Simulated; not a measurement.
Results of a calculation; reference values are marked as such.
Cm7+, 89 electrons, occupied as [Hg] 5f5 6p4 (the NIST ground configuration). Code: a radial shooting solver on a logarithmic mesh with Libxc functionals. Model: Dirac Kohn-Sham, exchange-only PBE, spin-unpolarised, spherical densities, finite nucleus; open shells fill j = l - 1/2 first; Fermi nuclear charge, rms radius 5.8153 fm. Some entries of the table are withheld. Estimate them.

| orbital | occ. | eigenvalue (hartree) | <r> (bohr) | <r^2> (bohr^2) |
|---|---|---|---|---|
| 1s1/2 | 2 | -4720.577 | 0.01281 | 0.0002319 |
| 2s1/2 | 2 | -899.0050 | 0.05290 | 0.003390 |
| 2p1/2 | 2 | -869.4049 | 0.04254 | 0.002309 |
| 2p3/2 | 4 | -695.2444 | 0.05333 | 0.003469 |
| 3s1/2 | 2 | -232.6011 | 0.1380 | 0.02196 |
| 3p1/2 | 2 | -218.8515 | 0.1292 | 0.01961 |
| 3p3/2 | 4 | -178.2763 | 0.1486 | 0.02568 |
| 3d3/2 | 4 | (1) | 0.1278 | 0.01916 |
| 3d5/2 | 6 | (2) | 0.1334 | 0.02076 |
| 4s1/2 | 2 | -63.25313 | (3) | 0.1009 |
| 4p1/2 | 2 | -56.92462 | 0.2961 | 0.09997 |
| 4p3/2 | 4 | -46.11532 | 0.3337 | 0.1265 |
| 4d3/2 | 4 | -36.03002 | 0.3286 | 0.1244 |
| 4d5/2 | 6 | -34.07080 | 0.3396 | 0.1326 |
| 4f5/2 | 6 | -20.79279 | 0.3249 | 0.1231 |
| 4f7/2 | 8 | -20.26355 | 0.3302 | 0.1270 |
| 5s1/2 | 2 | -16.92663 | 0.6133 | 0.4206 |
| 5p1/2 | 2 | -14.37588 | 0.6340 | 0.4513 |
| 5p3/2 | 4 | -11.66874 | 0.7124 | 0.5693 |
| 5d3/2 | 4 | -7.90189 | 0.7830 | 0.6947 |
| 5d5/2 | 6 | -7.49222 | 0.8091 | 0.7417 |
| 6s1/2 | 2 | -5.06113 | 1.285 | 1.834 |
| 6p1/2 | 2 | -4.23436 | 1.390 | 2.151 |
| 6p3/2 | 2 | -3.67698 | 1.560 | 2.705 |
| 5f5/2 | 5 | -3.37346 | 1.066 | 1.326 |
| 5f7/2 | 0 | -3.31037 | 1.085 | 1.372 |
| 6d3/2 | 0 | -2.60243 | 1.889 | 3.976 |
| 6d5/2 | 0 | -2.53317 | 1.941 | 4.196 |
| 7s1/2 | 0 | -2.28878 | 2.488 | 6.832 |

Answer. 
(1) 3d3/2 eigenvalue (hartree): -156.4045
(2) 3d5/2 eigenvalue (hartree): -148.3749
(3) 4s1/2 <r> (bohr): 0.2987

The run behind this needed 0.17 s on one thread (processor not recorded).
